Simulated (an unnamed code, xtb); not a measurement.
**Ranking isomers of CH2AlPTe**

5 gas-phase structures of CH2AlPTe, found in a search over its isomers (lower ones may exist). Each was relaxed with GFN2-xTB:

A. a singlet given by its coordinates
B. `C1=[P][AlH][Te]1`, a singlet
C. `P#[C][AlH][TeH]`, a singlet
D. a singlet given by its coordinates
E. `[CH]1=P[Te][AlH]1`, a singlet

D (Å):

```yaml
atoms:
  - { symbol: C, position_ang: [-1.5465, 1.0163, -0.0723] }
  - { symbol: Al, position_ang: [-1.6754, 1.5486, 1.9515] }
  - { symbol: P, position_ang: [-0.4163, -0.3678, 0.2000] }
  - { symbol: Te, position_ang: [0.8328, 0.6791, 1.9627] }
  - { symbol: H, position_ang: [-1.0299, 1.8907, -0.4832] }
  - { symbol: H, position_ang: [-2.3593, 0.7405, -0.7498] }
```

Close contacts (Å): C1–Al2 2.10, C1–P3 1.81, Al2–Te4 2.65, P3–Te4 2.40, C1–H5 1.10, C1–H6 1.09.

A (Å):

```json
{"atom": "C", "x (Å)": "-1.2541", "y (Å)": "0.0330", "z (Å)": "0.7863"}
{"atom": "Al", "x (Å)": "-0.7897", "y (Å)": "1.3402", "z (Å)": "-0.5891"}
{"atom": "P", "x (Å)": "0.4211", "y (Å)": "0.8056", "z (Å)": "1.3003"}
{"atom": "Te", "x (Å)": "-1.7561", "y (Å)": "2.0162", "z (Å)": "1.7567"}
{"atom": "H", "x (Å)": "-1.5987", "y (Å)": "-0.7936", "z (Å)": "1.4029"}
{"atom": "H", "x (Å)": "-1.0930", "y (Å)": "2.0256", "z (Å)": "-1.9142"}
```

Close contacts (Å): C1–Al2 1.95, C1–P3 1.92, C1–Te4 2.26, Al2–P3 2.31, Al2–Te4 2.63, P3–Te4 2.53, C1–H5 1.09, Al2–H6 1.52.

Task: Estimate their order in r2SCAN-D4/def2-SVP//GFN2-xTB energy at these geometries, lowest first.

Result: Calculated order at r2SCAN-D4/def2-SVP//GFN2-xTB: E (0.0), D (6.6), B (15.5), A (23.5), C (24.0) kcal/mol. Less than 1 kcal/mol parts A and C, so the order within that pair means little.

Energies above the lowest of each column, in kcal/mol; the last columns are at r2SCAN-D4/def2-SVP geometries and were run for some of them only (a dash: not run or not comparable):

| structure | GFN2-xTB | HF/STO-3G | r2SCAN-D4/def2-SVP//GFN2-xTB | r2SCAN-D4/def2-SVP | CCSD(T)/def2-SVP + ΔMP2/def2-TZVPP |
| --- | --- | --- | --- | --- | --- |
| E | 0.0 | 0.0 | 0.0 | 0.0 | 0.0 |
| D | 30.0 | 22.0 | 6.6 | 5.5 | 5.5 |
| B | 13.6 | 20.4 | 15.5 | 15.5 | – |
| A | 27.2 | 36.8 | 23.5 | – | – |
| C | 20.1 | 24.3 | 24.0 | – | – |

Every level run on E puts it lowest or level with the lowest. Flexible structures stand in one conformer each, not always the lowest. Frequencies (r2SCAN-D4/def2-SVP) were run for D, E alone. Atoms past krypton carry core potentials in the def2 sets, without spin–orbit terms. ΔMP2 is the change of the MP2 energy from the smaller to the larger basis.

Over these structures GFN2-xTB departs from r2SCAN-D4/def2-SVP//GFN2-xTB by 7.7 kcal/mol on average once a common shift is removed. The r2SCAN-D4/def2-SVP//GFN2-xTB energy: about 4.8 s on a shared host (unnamed code, xtb 6.7.1).

Hardware used for the timed runs behind this: one thread of Intel Xeon at 2.5 GHz (Skylake/Cascade Lake). The machines were shared with other jobs. The unnamed code was a development build.
